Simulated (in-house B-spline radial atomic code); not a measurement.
The outermost shell (largest non-relativistic mean radius) with and without relativity; Dirac values are averaged over j. Computed with a B-spline radial code for spherical atoms: non-relativistic Hartree-Fock and Dirac-Hartree-Fock, averages of the configuration (point nuclei without relativity, finite nuclei with it).

For ions that NIST doesn't list, the configuration is carried over from the isoelectronic series.

```csv
ion,configuration,outermost shell,radius non-relativistic (bohr),radius Dirac (bohr),radius change (%),level non-relativistic (eV),level Dirac (eV),spin-orbit splitting (eV)
Bk5+,[Rn] 5f6,6p,1.6177,1.5267,-5.6226,-81.872,-87.102,16.124
Cf5+,[Rn] 5f7,6p,1.596,1.5017,-5.9068,-83.010,-88.706,17.186
Es5+,[Rn] 5f8,6p,1.5753,1.4778,-6.1894,-84.114,-90.287,18.298
Fm5+,[Rn] 5f9,6p,1.5557,1.455,-6.4713,-85.187,-91.849,19.462
Md5+,[Rn] 5f10,?,?,?,?,?,?,?
No5+,[Rn] 5f11,6p,1.5188,1.412,-7.0363,-87.250,-94.936,21.964
Lr5+,[Rn] 5f12,6p,1.5016,1.3917,-7.3206,-88.244,-96.47,23.31
Rf5+,[Rn] 5f13,?,?,?,?,?,?,?
Db5+,[Rn] 5f14,6p,1.469,1.3531,-7.8949,-90.168,-99.534,26.215
Sg5+,[Rn] 5f14 6d1,6d,1.7789,1.8187,2.238,-59.908,-57.357,1.8444
Bh5+,[Rn] 5f14 6d2,6d,1.7203,1.7571,2.1381,-62.408,-59.768,2.1419
Hs5+,[Rn] 5f14 6d3,6d,1.6663,1.7004,2.0426,-64.906,-62.18,2.4599
Mt5+,[Rn] 5f14 6d4,?,?,?,?,?,?,?
Ds5+,[Rn] 5f14 6d5,6d,1.57,1.5993,1.8664,-69.902,-67.01,3.159
```

Question: Fill in the row of Md5+.

Answer: outermost shell: 6p; radius non-relativistic (bohr): 1.5368; radius Dirac (bohr): 1.4331; radius change (%): -6.7534; level non-relativistic (eV): -86.231; level Dirac (eV): -93.398; spin-orbit splitting (eV): 20.683.

Question: Fill in the row of Rf5+.

Answer: outermost shell: 6p; radius non-relativistic (bohr): 1.485; radius Dirac (bohr): 1.372; radius change (%): -7.6067; level non-relativistic (eV): -89.216; level Dirac (eV): -98.001; spin-orbit splitting (eV): 24.725.

Question: Fill in the row of Mt5+.

Answer: outermost shell: 6d; radius non-relativistic (bohr): 1.6164; radius Dirac (bohr): 1.6479; radius change (%): 1.9517; level non-relativistic (eV): -67.403; level Dirac (eV): -64.594; spin-orbit splitting (eV): 2.7988.

Run times: 28 timed runs behind this took 0.09 to 3.1 s of wall time each (median 0.82 s), on one thread (processor not recorded).
